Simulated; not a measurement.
`C[CH2][Ga]([F])[F]` + H₂S → `C[CH2][Ga]([F])[SH]` + H–F at 400 K and 1 bar (ligand exchange at a Ga–F bond).

Program: an electronic-structure code. Geometries: PBE0-D4/def2-TZVP. ΔE: electronic, gas phase. CCSD(T)/CBS adds triple-zeta CCSD(T) − MP2 to the extrapolated MP2 energy (def2 sets, frozen cores). This one scheme is used for every species. For Ga outer-core shells are correlated without core-valence functions, which leaves a few kJ/mol of doubt a bond. Scalar relativity is left out up to krypton. Each species was taken in one conformer, which may not be the lowest.

| species | CCSD(T)/CBS energy (Eh) | H − E (kJ/mol) | S (J/(mol·K)) |
| --- | --- | --- | --- |
| `C[CH2][Ga]([F])[F]` | -2202.73789 | 214.9 | 399.9 |
| H₂S | -398.97279 | 53.4 | 215.9 |
| `C[CH2][Ga]([F])[SH]` | -2501.31839 | 238.1 | 419.3 |
| H–F | -100.39570 | 36.5 | 182.2 |

H − E and S are ideal-gas, rigid-rotor, harmonic terms from PBE0-D4/def2-TZVP, for one conformer and one mirror image of each species. 1 Eh = 2625.50 kJ/mol, R = 8.31446 J/(mol·K).

Q: By hand: ΔE, ΔH, ΔS and ΔG.

A: ΔE = (-2501.31839) + (-100.39570) − (-2202.73789) − (-398.97279) = -0.00341 Eh = -9.0 kJ/mol. Δ(H − E) = 238.1 + 36.5 − 214.9 − 53.4 = 6.3, so ΔH = -2.7 kJ/mol. ΔS = 419.3 + 182.2 − 399.9 − 215.9 = -14.3 J/(mol·K). ΔG = -2.7 − 400 × (-14.3)/1000 = 3.0 kJ/mol.

Q: By hand: the equilibrium constant, and the temperature at which ΔG would vanish if ΔH and ΔS stayed fixed.

A: log₁₀ K = −ΔG/(RT ln 10) = -0.4. ΔG = 0 at ΔH/ΔS = 189 K, though so small a ΔH makes that figure unsure.

TΔS isn't small against ΔH here. The sign of ΔG lies within the doubt. A doubt of 5 kJ/mol in ΔE shifts log₁₀ K by 0.7 here. Other conformers and mirror images would add mixing entropy, several J/(mol·K) or more a flexible species. Modes under 60 cm⁻¹, often nearly free rotors, make the harmonic entropy too high. These are equilibria of isolated gas molecules and say nothing of rates. Largest T1 diagnostic: 0.013 (customary marks: 0.02 for closed shells, 0.045 for open ones).

Wall times of runs on species here (2 to 11 atoms): PBE0-D4/def2-TZVP relaxation (4 runs), 0.6 to 52 s each; PBE0-D4/def2-TZVP vibrational analysis (4 runs), 1.2 s to 3.8 min each. They ran on 2 to 4 threads of Arm Neoverse V1 (where recorded). Some hosts were shared, and the program was a development build.
